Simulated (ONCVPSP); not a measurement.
**Fr (Z = 87): ONCV pseudisation with PBE, scalar-relativistic reference atom.**

```
Element                 : francium (Fr)
Generator               : ONCVPSP 4.0.1
Type                    : optimised norm-conserving Vanderbilt (ONCV)
Functional              : PBE
Relativity              : scalar-relativistic
Frozen core             : [Xe] 4f14 5d10
Valence charge          : 9
Reference configuration : 6s2 6p6 7s1
Partial waves           : 6s+7s: rc 2.70 bohr, ncon 3, nbas 7, qcut 4.6 1/bohr, 2 projectors; 6p: rc 3.45 bohr, ncon 4, nbas 9, qcut 4.4 1/bohr, 2 projectors, debl 2.3 Ha; d scattering state at 0.08 Ha: rc 3.75 bohr, ncon 4, nbas 8, qcut 2.9 1/bohr, 2 projectors, debl 2.6 Ha
Local potential         : polynomial inside 2.05 bohr (lpopt 5, dvloc0 0 Ha)
Core correction         : Teter function, fcfact 6, rcfact 1.45
```

In the d channel the program set the typed energies aside and used 0.050, 2.650 Ha.

All-electron outer shells of the reference configuration (PBE, scalar-relativistic, ld1.x):

| shell | level (eV) | outermost node (bohr) | outermost maximum (bohr) |
| --- | --- | --- | --- |
| 6s | -28.45 | 0.88 | 1.58 |
| 6p | -12.21 | 1.01 | 1.93 |
| 7s | -2.17 | 2.12 | 4.58 |

Calculated quality:

| Quantity | Value |
| --- | --- |
| Cutoffs needed | 6.7 Ha and 8.2 Ha (the cutoffs (Ha) at which the residual kinetic energy of the hardest occupied pseudo-wave falls to 1 and 0.1 mHa per electron) |
| Ghost test | no bound ghost flagged; GHOST(+) flagged for s at 59.4 eV, p at 98.9 eV |
| Largest excitation error | -98 meV (all-electron minus pseudo) for 6s1 6p6 7s1, out of 4 test configurations |
| rms error of d²Exc/dni dnj | 4.62 mHa without and 2.21 mHa with the model core |

Generation and tests took about 5 s on one core of a shared server CPU.
